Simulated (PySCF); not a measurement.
# Working with the constants of CdAt⁺

RHF-CCSD(T) constants of CdAt⁺, ¹Σ⁺ (singlet), closed shell (basis Cd def2-SVP with ECP28, At def2-SVP with ECP60; scalar-relativistic core potentials; PySCF 2.14; masses 113.9034 and 209.9871 u):

```
ωe   : 183.1 cm⁻¹
ωexe : 0.462 cm⁻¹
Be   : 0.031824 cm⁻¹
αe   : 9.3e-05 cm⁻¹
```

(1) What force constant and bond length do these constants imply?

(2) Estimate the centrifugal constant D from the Kratzer relation and find the Dunham coefficient a1.

Correlated steps freeze 4 core orbitals. These are scalar-relativistic numbers at best; spin–orbit coupling would shift them, the dissociation energy most.

## Answers

(1) Reduced mass μred = 73.847 u; k = 5.8918×10⁻⁷·μred·ωe² (u, cm⁻¹, mdyn/Å) = 1.46 mdyn/Å; Re = √(16.8576/(μred·Be)) (u, cm⁻¹, Å) = 2.678 Å.

(2) D = 4Be³/ωe² = 3.85e-09 cm⁻¹; a1 = −1 − αeωe/(6Be²) = -3.80.
